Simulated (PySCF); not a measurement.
**Where the electron goes**

Species: C4H11FOSi.
Z-matrix (Å and degrees, GFN2-xTB geometry), rows numbered from 1:
```
C 
C   1  1.5299
C   2  1.5328  1  110.68
C   2  1.5353  1  110.03  3  -119.87
F   4  1.3714  2  111.21  1   -52.48
O   2  1.3992  1  110.20  3   118.03
Si  6  1.6205  2  133.17  1    70.69
H   1  1.0868  2  109.29  3   -63.88
H   1  1.0867  2  109.82  3   176.84
H   1  1.0868  2  110.47  3    56.41
H   3  1.0873  2  109.92  1  -179.56
H   3  1.0866  2  109.08  1    61.69
H   3  1.0863  2  110.91  1   -58.58
H   4  1.0937  2  110.27  1  -170.88
H   4  1.0938  2  110.90  1    66.34
H   7  1.4638  6  112.54  2   -54.46
H   7  1.4558  6   97.64  2  -173.44
H   7  1.4639  6  112.10  2    68.41
```

Computed with TDDFT PBE0/def2-SVPD, vertical, gas phase, core orbitals frozen in the response in PySCF 2.14.0, density-fitted response routines.

Kohn–Sham orbitals with the atoms that hold most of them (Löwdin shares over 4%, at most four atoms; ? is withheld):

```tsv
orbital	ε (eV)	atoms
HOMO-3	-9.82	Si7 24%, H17 14%, H16 11%, C3 11%
HOMO-2	-9.54	Si7 16%, F5 15%, C4 12%, C2 10%
HOMO-1	-8.44	O6 36%, Si7 14%, C2 10%, H16 8%
HOMO	?	?
LUMO	0.34	?
LUMO+1	0.83	Si7 43%, H16 10%, H18 10%, H17 8%
LUMO+2	1.12	Si7 17%, C3 15%, H13 11%, F5 8%
```

Q: Which atoms hold the HOMO, and with what shares?

A: O6 (bonded to C and Si) 41%; Si7 (bonded to O and 3 H) 13%; H18 (bonded to Si) 10%; C2 (bonded to 3 C and O) 8%.

Q: Give the leading atoms of the LUMO.

A: Si7 (bonded to O and 3 H) 24%; C4 (bonded to C, F and 2 H) 8%; C1 (bonded to C and 3 H) 7%; H18 (bonded to Si) 7%. By element: silicon 24%, carbon 15% or more, hydrogen 7% or more.

Q: What is the HOMO energy, and the HOMO–LUMO gap?

A: ε(HOMO) = -8.06 eV; the gap is 8.40 eV (0.3086 hartree).

Q: The HOMO–LUMO gap is 8.40 eV. Where does the response calculation put the lowest singlet, and from which orbitals?

A: S1 is at 7.08 eV (f = 0.0029), 1.32 eV below the gap, made of HOMO→LUMO (91%). 

Q: One configuration dominates each of S1, S2, S3 and S5. Which, and how do the shares of the two leading atoms of either orbital change from the occupied to the empty one?

A: 
- S1 (7.08 eV, f 0.0029), HOMO→LUMO (91%): O6 41% → at most 8%, Si7 13% → 24%, C4 at most 9% → 8%
- S2 (7.49 eV, f 0.0094), HOMO-1→LUMO (92%): O6 36% → at most 8%, Si7 14% → 24%, C4 at most 8% → 8%
- S3 (7.78 eV, f 0.0019), HOMO→LUMO+1 (92%): O6 41% → at most 8%, Si7 13% → 43%, H16 at most 9% → 10%
- S5 (8.18 eV, f 0.0052), HOMO-1→LUMO+1 (89%): O6 36% → at most 8%, Si7 14% → 43%, H16 8% → 10%

On one thread, Intel Xeon 6975P-C (x86_64), no GPU (shared host), this took 35 s of wall time and 0.90 GiB of memory at its peak.

One conformer stands for the species.
